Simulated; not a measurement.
The numbers below are computed, except where a source is named.
Problem. Coulomb parameter of the 6d shell of the dubnium ion Db2+ in the model configuration [Rn] 5f14 6d0.5 7s1 7p1.5, as a second difference U = [E(n + 0.5) + E(n - 0.5) - 2 E(n)] / (0.5)^2 with all orbitals relaxed. "Bare": the charge of the atom changes with n. "Screened": the 7p shell takes up the change at fixed total charge, which measures U(6d,6d) + U(7p,7p) - 2 U(6d,7p). Level of theory: scalar-relativistic Kohn-Sham, BLYP, spin-unpolarised, spherical densities, finite nucleus; Fermi nuclear charge, rms radius 5.96 fm (estimated from 0.836 A^(1/3) + 0.57 fm) (a radial shooting solver on a logarithmic mesh with Libxc functionals). Estimate both.

Solution. U(bare) = 9.840 eV, U(screened by 7p) = 1.416 eV, against the Slater integral F0(6d,6d) = 11.963 eV with frozen orbitals.

Timing: 5 timed runs behind this took 0.15 to 0.16 s of wall time each (median 0.15 s), on one thread (processor not recorded).
